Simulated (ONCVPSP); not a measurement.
Building the ONCV potential for Tb (PBE, scalar-relativistic).

Input for ONCVPSP 4.0.1:

```
# ATOM AND REFERENCE CONFIGURATION
# atsym  z   nc   nv     iexc    psfile
  Tb 65.00    9    4        4      upf
#
#   n    l    f
    1    0    2.00
    2    0    2.00
    2    1    6.00
    3    0    2.00
    3    1    6.00
    3    2   10.00
    4    0    2.00
    4    1    6.00
    4    2   10.00
    4    3    9.00
    5    0    2.00
    5    1    6.00
    6    0    1.75
#
# PSEUDOPOTENTIAL AND OPTIMIZATION
# lmax
    3
#
#   l,   rc,      ep,       ncon, nbas, qcut
    0    2.50    0.00    4    8    6.30
    1    2.50    0.00    4    7    6.10
    2    2.15    0.07    3    6    4.70
    3    1.05    0.00    5   10   15.10
#
# LOCAL POTENTIAL
# lloc, lpopt,  rc(5),   dvloc0
    4    5    1.00    0.00
#
# VANDERBILT-KLEINMAN-BYLANDER PROJECTORs
# l, nproj, debl
    0    2    0.60
    1    2    3.70
    2    2    1.30
    3    1    1.50
#
# MODEL CORE CHARGE
# icmod, fcfact, rcfact
    3    2.25    1.15
#
# LOG DERIVATIVE ANALYSIS
# epsh1, epsh2, depsh
   -3.00    5.00    0.02
#
# OUTPUT GRID
# rlmax, drl
    6.00    0.01
#
# TEST CONFIGURATIONS
# ncnf
    4
# nvcnf
#   n    l    f
    4
    4    3    9.00
    5    0    2.00
    5    1    6.00
    6    0    2.00
#
    4
    4    3    9.00
    5    0    2.00
    5    1    6.00
    6    0    1.00
#
    4
    4    3    9.00
    5    0    2.00
    5    1    6.00
    6    0    0.00
#
    4
    4    3    9.00
    5    0    1.00
    5    1    6.00
    6    0    2.00
#
```

Command:

```bash
oncvpsp.x < Tb.dat > Tb.out
```

Output (shortened: citation, most of the input echo, consistency checks and plot data are left out):

```
[... start of the log left out ...]
   2   1       -0.967032       -0.967022     35.70

   3   2       -0.095739       -0.080816     39.45

   4   3       -0.165375       -0.154799    445.35

 Testing for highly-localized positive-energy ghosts
       l    <radius>/rc     E Basis Diag.   E Cutoff

       1        0.242686        3.298653     35.70  WARNING - GHOST(+)

Test configuration 0

   n   l     f        eae           eps        diff
   1   0  2.0000-1905.95732254
   2   0  2.0000 -315.98944948
   2   1  6.0000 -280.76827113
   3   0  2.0000  -70.12636571
   3   1  6.0000  -59.26640884
   3   2 10.0000  -45.12594094
   4   0  2.0000  -13.93172338
   4   1  6.0000  -10.35718164
   4   2 10.0000   -5.45313756
   4   3  9.0000   -0.16541033   -0.16537471    3.56D-05
   5   0  2.0000   -1.79961095   -1.79960985    1.10D-06
   5   1  6.0000   -0.96703231   -0.96703247   -1.59D-07
   6   0  1.7500   -0.18002303   -0.18002250    5.30D-07

    Total energies and differences
      AE_ref= -1.17089018D+04  AE_tst= -1.17089018D+04  dif=  0.00D+00
      PS_ref= -1.29002140D+02  PS_tst= -1.29002140D+02  dif= -2.64D-12
      PSP excitation error=  2.64D-12

Test configuration 1

sratom123: lschfb convergence ERROR n,l,iter=   4   3   4
```

The run stopped because the all-electron bound-state solver failed for one shell.

The run took about 2.3 s on one core of a shared server CPU.
